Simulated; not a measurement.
Reactions of `NBS`.

Isolated molecules relaxed with PBE0-D4/def2-TZVP; ΔE leaves out vibrations. CCSD(T)/CBS is the MP2 limit (def2-TZVPP, def2-QZVPP) plus CCSD(T) − MP2 in def2-TZVPP, frozen cores. This one scheme is used for every species, atoms too. Functionals use def2-TZVPP. No spin–orbit coupling; open shells (•) take unrestricted orbitals. For Ge outer-core shells are correlated without core-valence functions, so the limit isn't a true one: a few kJ/mol of doubt a bond, and 10 to 20 or more in all where bonds break to atoms. Scalar relativity is left out up to krypton. Each species was taken in one conformer, which may not be the lowest.

| reaction | B2PLYP (eV) |
| --- | --- |
| `NBS` + NH₃ → `NBN` + H₂S | -0.27 |
| `NBS` + `O[SiH2]F` → `F[SiH2]OBS` + NH₃ | -0.02 |
| `NBS` + `[CH3][AlH][OH]` → `[CH3][AlH][O]BN` + H₂S | -0.56 |
| `NBS` + GeH₄ → `N[BH][GeH3]` + H₂S | 0.76 |
| `NBS` + CH₃NH₂ → `CNBS` + NH₃ | -0.10 |
| `NBS` + PH₃ → `PBS` + NH₃ | 1.00 |
| `NBS` + HCl → `NBCl` + H₂S | -0.27 |
| `NBS` + H• → `N[B]S`• + H₂ | 0.08 |
| `NBS` + `C[SiH3]` → `[SiH3]CBS` + NH₃ | 1.07 |
| `NBS` + `CBN` → `CBNBN` + H₂S | -0.09 |

**Question.** Give the CCSD(T)/CBS values in the same order. (Estimate.)

**Answer.** The calculation gave: -0.23, -0.04, -0.53, 0.70, -0.12, 0.93, -0.25, 0.10, 0.97, -0.11 eV.

Largest T1 diagnostic: 0.016, for `PBS`.

Wall times of runs on species here (2 to 13 atoms): PBE0-D4/def2-TZVPP single point (22 runs), 0.05 to 4.9 s each; PBE0-D4/def2-TZVP vibrational analysis (19 runs), 0.15 s to 3.5 min each. They ran on 2 to 4 threads of various AMD EPYC, Arm Neoverse and Intel Xeon processors (where recorded). Some hosts were shared, and the program was a development build.
